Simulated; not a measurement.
Program: an electronic-structure code.

Input file:

```yaml
accuracy: low
crystal:
  lattice:
    - [8.667718, 0.0, 0.0]
    - [0.0, 8.667718, 0.0]
    - [0.0, 0.0, 8.667718]
  atoms:
    - { symbol: S, position: [0.85696701, 0.24037803, 0.32108196] }
    - { symbol: O, position: [0.83198227, 0.40329288, 0.34018164] }
    - { symbol: O, position: [0.93655371, 0.19323517, 0.18024186] }
    - { symbol: S, position: [1.02087519, 0.17546947, 0.75984941] }
    - { symbol: O, position: [1.11214384, 0.26819296, 0.65455233] }
    - { symbol: O, position: [0.8949437, 0.08510124, 0.7034091] }
    - { symbol: S, position: [0.40133121, 0.67468454, 0.9100951] }
    - { symbol: O, position: [0.50259004, 0.63403778, 0.77907508] }
    - { symbol: O, position: [0.25171083, 0.59724613, 0.9268176] }
    - { symbol: S, position: [0.03849235, 0.70126682, 0.5647525] }
    - { symbol: O, position: [-0.08815184, 0.72454451, 0.45940522] }
    - { symbol: O, position: [0.19073904, 0.66352363, 0.50091519] }
    - { symbol: S, position: [0.4931645, 0.59690601, 0.37819755] }
    - { symbol: O, position: [0.49887881, 0.66362505, 0.22606612] }
    - { symbol: O, position: [0.43401615, 0.44446645, 0.38229947] }
    - { symbol: S, position: [0.48831991, 0.16524741, 0.61037214] }
    - { symbol: O, position: [0.57972459, 0.29482181, 0.66646768] }
    - { symbol: O, position: [0.50952565, 0.10220844, 0.46234001] }
    - { symbol: S, position: [0.90891737, 0.55545201, 1.02224973] }
    - { symbol: O, position: [0.87705516, 0.71701581, 0.99017664] }
    - { symbol: O, position: [0.8468413, 0.43620428, 0.91885953] }
    - { symbol: S, position: [0.22793952, -0.04643505, 0.15568212] }
    - { symbol: O, position: [0.20720595, 0.02742831, 0.30046806] }
    - { symbol: O, position: [0.2709974, 0.04227205, 0.02033783] }
basis:
  ecutwfc: 420.0
kpoints:
  mp_grid: { grid: [1, 1, 1] }
hamiltonian:
  xc: pbe
  dispersion: d3bj
scf:
  occupations: { method: fermi_dirac, width: 0.05 }
  lower_state_search: "off"
  max_iter: 53
md:
  timestep: 1
  n_steps: 25
  ensemble: nvt_nose_hoover
  temperature: 300.0
  initial_velocities: maxwell_boltzmann
  seed: 385679
  nose_hoover: { tau: 50.0, chain_length: 3 }
  dt: 0.5
```

Command:

```bash
$ dft run input.yaml --threads 1 --pin off --max-ram 3072MiB --backend cpu --events-out ev --progress --plain --runs-dir out
```

Q: Does this input run?

A: The input was rejected before any iteration.

```
Error: YAML parse error: error: line 51 column 3: unknown field `dt`, expected one of timestep, n_steps, ensemble, temperature, temperature_schedule, friction, pressure, stress_2d, fix_cell, beads, quantum_up_to, nose_hoover, initial_velocities, initial_site_velocities, seed, constraints, density_extrapolation, masses
  --> <input>:51:3
   |
49 |   seed: 385679
50 |   nose_hoover: { tau: 50.0, chain_length: 3 }
51 |   dt: 0.5
   |   ^ unknown field `dt`, expected one of timestep, n_steps, ensemble, temperature, temperature_schedule, friction, pressure, stress_2d, fix_cell, beads, quantum_up_to, nose_hoover, initial_velocities, initial_site_velocities, seed, constraints, density_extrapolation, masses
52 | checkpoint: { write: ck, compress: false, write_wavefunctions: fals…
```

The PBE-D3(BJ) dynamics run behind this (24 atoms in its input) lasted 0.02 s of wall time on one thread of AMD EPYC 9R45 (Zen 5). The host was shared with other jobs. The program was a development build.
